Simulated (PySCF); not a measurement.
germyloxygermane (Ge₂H₆O), SMILES [O]([GeH3])[GeH3]. Heavy atoms are numbered as in [O:1]([GeH3:2])[GeH3:6]. Hydrogens are named by the atom that carries them.

The structure is a stationary point at r2SCAN-D4/def2-SVP.

All values below come from PBE/def2-TZVP run with PySCF.

ESP charges are fitted to the potential on shells at 1.4 to 2.0 van der Waals radii. In this C2v structure each GeH3 has one hydrogen in the Ge–O–Ge plane and two out of it; the hydrogen listed is the in-plane one. Atomic charges (e), one atom of each element:…

```json
[
 {"atom": "O1", "Löwdin": "-0.22", "IAO": "-0.78", "Mulliken": "-0.46", "ESP fit": "-0.34", "meta-Löwdin": "-0.75"},
 {"atom": "Ge2 (GeH3)", "Löwdin": "0.30", "IAO": "0.66", "Mulliken": "0.26", "ESP fit": "0.28", "meta-Löwdin": "0.56"},
 {"atom": "H on Ge2", "Löwdin": "-0.06", "IAO": "-0.08", "Mulliken": "0.00", "ESP fit": "-0.02", "meta-Löwdin": "-0.05"}
]
```
